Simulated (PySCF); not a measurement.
A geometry optimisation, step by step.

C4H11GaS2.
SMILES with atom numbers: `[CH3:1][C@@H:2]1[CH2:3][S@+:4]([CH3:5])[GaH2-:6][S:7]1` (hydrogens: H8, H9, H10 on C1; H11 on C2; H12, H13 on C3; H14, H15, H16 on C5; H17, H18 on Ga6)

Method: PBE0-D3(BJ)/def2-SVP geometry optimisation, gas phase in PySCF 2.14.0; density fitting, grid level 1; the optimiser is geomeTRIC in internal coordinates, started from a GFN2-xTB structure. The frame can shift and turn from step to step; on so coarse a grid that alone can change the energy by a few meV, and forces under 0.02 eV/Å are noise.

Step 0: E = -78341.6687 eV, largest atomic force 0.582 eV/Å
```
atom  x, y, z in Å  |  force x, y, z in eV/Å
C1     -2.625   -0.072    0.228    0.484  -0.179  -0.149
C2     -1.190   -0.399   -0.153   -0.142   0.531  -0.191
C3     -0.269   -0.221    1.047    0.190  -0.357  -0.389
S4      1.472   -0.681    0.698   -0.086   0.360  -0.315
C5      2.279    0.948    0.742   -0.245  -0.347   0.044
Ga6     1.158   -0.566   -1.832    0.316  -0.308  -0.136
S7     -0.666    0.707   -1.548    0.011  -0.233   0.375
H8     -2.970   -0.740    1.016   -0.203  -0.230   0.339
H9     -2.696    0.957    0.573   -0.092   0.430   0.169
H10    -3.269   -0.186   -0.640   -0.301  -0.052  -0.303
H11    -1.131   -1.438   -0.507   -0.007  -0.114  -0.018
H12    -0.270    0.816    1.382   -0.028   0.310   0.150
H13    -0.592   -0.868    1.865   -0.089  -0.144   0.314
H14     3.326    0.782    0.499    0.351  -0.047  -0.074
H15     2.191    1.354    1.745    0.018   0.213   0.392
H16     1.826    1.614    0.005   -0.150   0.123  -0.129
H17     2.517    0.066   -2.249    0.173   0.275  -0.061
H18     0.901   -2.068   -2.161   -0.200  -0.231  -0.020
```

Step 1: E = -78341.7597 eV, largest atomic force 0.224 eV/Å
```
atom  x, y, z in Å  |  force x, y, z in eV/Å
C1     -2.614   -0.007    0.180   -0.045   0.014  -0.006
C2     -1.192   -0.399   -0.178    0.169  -0.098  -0.111
C3     -0.274   -0.269    1.032   -0.003   0.002   0.021
S4      1.477   -0.652    0.667    0.042   0.035   0.127
C5      2.211    0.996    0.816    0.078  -0.053  -0.055
Ga6     1.274   -0.696   -1.872    0.017   0.020   0.115
S7     -0.549    0.623   -1.558   -0.100   0.067  -0.127
H8     -3.002   -0.647    0.990    0.003   0.030  -0.017
H9     -2.664    1.043    0.511    0.012  -0.007  -0.015
H10    -3.272   -0.118   -0.693    0.002  -0.001   0.017
H11    -1.182   -1.451   -0.517   -0.049   0.019   0.048
H12    -0.298    0.765    1.411    0.001  -0.054   0.018
H13    -0.584   -0.945    1.846    0.014  -0.009  -0.021
H14     3.274    0.893    0.557   -0.018   0.028   0.001
H15     2.118    1.358    1.849   -0.010  -0.049   0.003
H16     1.715    1.679    0.113   -0.028   0.014  -0.019
H17     2.599    0.047   -2.299   -0.095  -0.058  -0.007
H18     0.957   -2.219   -2.138    0.011   0.099   0.029
```

Step 2: E = -78341.7685 eV, largest atomic force 0.082 eV/Å
```
atom  x, y, z in Å  |  force x, y, z in eV/Å
C1     -2.610   -0.008    0.173   -0.024   0.012   0.025
C2     -1.189   -0.404   -0.185    0.076  -0.012  -0.028
C3     -0.272   -0.273    1.031   -0.019   0.008  -0.052
S4      1.483   -0.647    0.678    0.026  -0.040  -0.002
C5      2.219    0.998    0.816   -0.021   0.015  -0.016
Ga6     1.266   -0.689   -1.857    0.003   0.041   0.071
S7     -0.566    0.622   -1.572   -0.004  -0.004  -0.011
H8     -2.999   -0.639    0.989   -0.007   0.008   0.007
H9     -2.656    1.044    0.495    0.002   0.003  -0.009
H10    -3.271   -0.124   -0.697    0.003  -0.007   0.001
H11    -1.183   -1.457   -0.517   -0.018  -0.002   0.015
H12    -0.302    0.757    1.416   -0.012  -0.004   0.023
H13    -0.582   -0.953    1.841    0.002  -0.015  -0.018
H14     3.280    0.900    0.551   -0.009   0.000  -0.009
H15     2.130    1.354    1.851    0.008   0.004   0.002
H16     1.715    1.680    0.116    0.001   0.007   0.010
H17     2.577    0.050   -2.304    0.003  -0.009  -0.019
H18     0.952   -2.207   -2.109   -0.012  -0.007   0.011
```

Step 3: E = -78341.7709 eV, largest atomic force 0.035 eV/Å
```
atom  x, y, z in Å  |  force x, y, z in eV/Å
C1     -2.606   -0.005    0.173    0.000   0.008   0.009
C2     -1.185   -0.408   -0.189    0.002   0.018   0.001
C3     -0.269   -0.281    1.027   -0.015  -0.001  -0.027
S4      1.488   -0.647    0.680    0.012  -0.005  -0.018
C5      2.213    1.004    0.814   -0.020   0.019   0.002
Ga6     1.268   -0.687   -1.848    0.013   0.017   0.028
S7     -0.566    0.620   -1.576    0.011  -0.014   0.012
H8     -2.996   -0.629    0.994    0.003   0.000   0.006
H9     -2.644    1.049    0.489    0.000   0.003  -0.007
H10    -3.269   -0.122   -0.695   -0.002  -0.007  -0.002
H11    -1.185   -1.461   -0.520   -0.009  -0.004  -0.004
H12    -0.305    0.745    1.421   -0.006  -0.001   0.020
H13    -0.580   -0.969    1.830    0.002  -0.015  -0.007
H14     3.272    0.914    0.540    0.003  -0.001  -0.010
H15     2.130    1.357    1.851    0.009   0.005   0.002
H16     1.699    1.685    0.121   -0.002  -0.004   0.006
H17     2.577    0.044   -2.308    0.013   0.001  -0.013
H18     0.950   -2.206   -2.090   -0.013  -0.021   0.003
```

Step 4: E = -78341.7730 eV, largest atomic force 0.058 eV/Å
```
atom  x, y, z in Å  |  force x, y, z in eV/Å
C1     -2.598    0.001    0.174    0.017   0.005  -0.009
C2     -1.180   -0.411   -0.193   -0.046   0.031   0.017
C3     -0.266   -0.296    1.025   -0.001  -0.014   0.004
S4      1.497   -0.645    0.681   -0.007   0.033  -0.006
C5      2.201    1.016    0.811   -0.007   0.013   0.012
Ga6     1.274   -0.690   -1.837    0.021  -0.022  -0.023
S7     -0.560    0.619   -1.576    0.014  -0.009   0.017
H8     -2.990   -0.615    1.000    0.007  -0.003   0.004
H9     -2.628    1.057    0.484   -0.004   0.001  -0.003
H10    -3.265   -0.116   -0.691   -0.003  -0.006   0.001
H11    -1.189   -1.463   -0.527    0.001  -0.001  -0.012
H12    -0.309    0.723    1.437   -0.002  -0.001   0.014
H13    -0.575   -0.998    1.815    0.006  -0.011  -0.003
H14     3.257    0.942    0.519    0.004  -0.001  -0.007
H15     2.129    1.366    1.850    0.005   0.000   0.000
H16     1.666    1.692    0.127   -0.005  -0.006  -0.001
H17     2.583    0.030   -2.317    0.007   0.003  -0.002
H18     0.947   -2.210   -2.065   -0.007  -0.010  -0.003
```

Step 5: E = -78341.7748 eV, largest atomic force 0.067 eV/Å
```
atom  x, y, z in Å  |  force x, y, z in eV/Å
C1     -2.590    0.008    0.175    0.022   0.001  -0.019
C2     -1.175   -0.412   -0.195   -0.055   0.028   0.018
C3     -0.262   -0.313    1.025    0.014  -0.017   0.018
S4      1.506   -0.639    0.681   -0.015   0.047   0.015
C5      2.185    1.033    0.806    0.003   0.004   0.008
Ga6     1.281   -0.696   -1.831    0.017  -0.042  -0.049
S7     -0.548    0.620   -1.574    0.005  -0.002   0.012
H8     -2.982   -0.603    1.005    0.005  -0.003   0.002
H9     -2.614    1.066    0.481   -0.004  -0.001   0.001
H10    -3.261   -0.109   -0.687   -0.003  -0.004   0.003
H11    -1.192   -1.462   -0.535    0.005   0.001  -0.009
H12    -0.314    0.697    1.458    0.000  -0.002   0.008
H13    -0.566   -1.033    1.801    0.005  -0.008  -0.004
H14     3.237    0.977    0.496    0.002   0.001  -0.003
H15     2.126    1.378    1.847    0.001  -0.004   0.000
H16     1.628    1.700    0.133   -0.004  -0.005  -0.004
H17     2.591    0.011   -2.328    0.002   0.003   0.007
H18     0.942   -2.218   -2.043   -0.001   0.003  -0.005
```

Step 6: E = -78341.7761 eV, largest atomic force 0.056 eV/Å
```
atom  x, y, z in Å  |  force x, y, z in eV/Å
C1     -2.582    0.013    0.177    0.013  -0.001  -0.015
C2     -1.170   -0.412   -0.195   -0.030   0.013   0.007
C3     -0.257   -0.329    1.028    0.023  -0.007   0.015
S4      1.514   -0.631    0.682   -0.011   0.033   0.029
C5      2.169    1.052    0.800    0.003  -0.005  -0.002
Ga6     1.288   -0.706   -1.828    0.003  -0.034  -0.045
S7     -0.535    0.621   -1.569   -0.004   0.003   0.002
H8     -2.973   -0.595    1.009    0.001  -0.001   0.001
H9     -2.602    1.072    0.479   -0.002  -0.002   0.003
H10    -3.256   -0.105   -0.683   -0.002  -0.002   0.003
H11    -1.193   -1.460   -0.543    0.004   0.000  -0.001
H12    -0.319    0.671    1.484   -0.001  -0.003   0.004
H13    -0.554   -1.068    1.789    0.002  -0.005  -0.005
H14     3.216    1.013    0.472    0.001   0.001   0.002
H15     2.120    1.394    1.843   -0.002  -0.003   0.000
H16     1.590    1.709    0.136   -0.001   0.000  -0.004
H17     2.599   -0.010   -2.338   -0.002   0.003   0.011
H18     0.938   -2.227   -2.028    0.002   0.009  -0.004
```

Step 7: E = -78341.7766 eV, largest atomic force 0.026 eV/Å
```
atom  x, y, z in Å  |  force x, y, z in eV/Å
C1     -2.579    0.013    0.179    0.002  -0.001  -0.005
C2     -1.168   -0.412   -0.193   -0.003   0.001  -0.001
C3     -0.255   -0.335    1.030    0.015   0.002   0.003
S4      1.518   -0.625    0.683   -0.002   0.010   0.021
C5      2.162    1.062    0.796    0.000  -0.005  -0.008
Ga6     1.289   -0.711   -1.830   -0.005  -0.012  -0.022
S7     -0.530    0.621   -1.566   -0.004   0.001  -0.002
H8     -2.969   -0.595    1.011   -0.001   0.000   0.000
H9     -2.600    1.072    0.480    0.000  -0.001   0.002
H10    -3.254   -0.106   -0.681    0.000  -0.001   0.001
H11    -1.191   -1.459   -0.544    0.001  -0.001   0.004
H12    -0.321    0.660    1.497   -0.002  -0.002   0.002
H13    -0.547   -1.083    1.784    0.000  -0.003  -0.004
H14     3.208    1.029    0.464    0.000   0.001   0.003
H15     2.117    1.404    1.839   -0.002   0.000  -0.001
H16     1.576    1.714    0.134    0.001   0.002  -0.002
H17     2.601   -0.016   -2.340   -0.001   0.003   0.008
H18     0.936   -2.231   -2.027    0.002   0.006  -0.001
```

Step 8: E = -78341.7767 eV, largest atomic force under 0.02 eV/Å
```
atom  x, y, z in Å  |  force x, y, z in eV/Å
C1     -2.579    0.010    0.181   -0.004   0.000   0.003
C2     -1.167   -0.414   -0.192    0.010  -0.003  -0.004
C3     -0.253   -0.336    1.032    0.004   0.005  -0.004
S4      1.520   -0.621    0.684    0.004  -0.005   0.007
C5      2.160    1.067    0.793   -0.002  -0.002  -0.008
Ga6     1.289   -0.712   -1.833   -0.007   0.004  -0.002
S7     -0.531    0.620   -1.566   -0.001  -0.002  -0.002
H8     -2.967   -0.598    1.014   -0.001   0.000   0.000
H9     -2.601    1.069    0.483    0.001  -0.001   0.001
H10    -3.253   -0.110   -0.678    0.001   0.000   0.000
H11    -1.189   -1.460   -0.542   -0.002  -0.001   0.004
H12    -0.322    0.657    1.502   -0.002  -0.001   0.002
H13    -0.544   -1.088    1.783   -0.001  -0.001  -0.001
H14     3.207    1.036    0.461    0.000   0.001   0.002
H15     2.113    1.412    1.835   -0.002   0.003  -0.001
H16     1.573    1.717    0.129    0.001   0.002   0.000
H17     2.600   -0.014   -2.339    0.000   0.002   0.003
H18     0.938   -2.232   -2.030    0.001   0.001   0.000
```

Question: Summarise the path.

Answer: The energy falls by 0.1080 eV from step 0 to step 8; nine tenths of that is first reached at step 2. It falls at every step. The largest force goes from 0.582 to under 0.02 eV/Å. Among the bonds Ga6–S7 changes most, from 2.242 to 2.271 Å; the atoms move by 0.166 Å rms after alignment.

What follows is the cost of the whole optimisation. Hardware: an Arm Neoverse V1 with one thread, shared host with 32 logical CPUs at a one-minute load of 33. Cost: 2.7 min, 0.86 GiB resident at most.
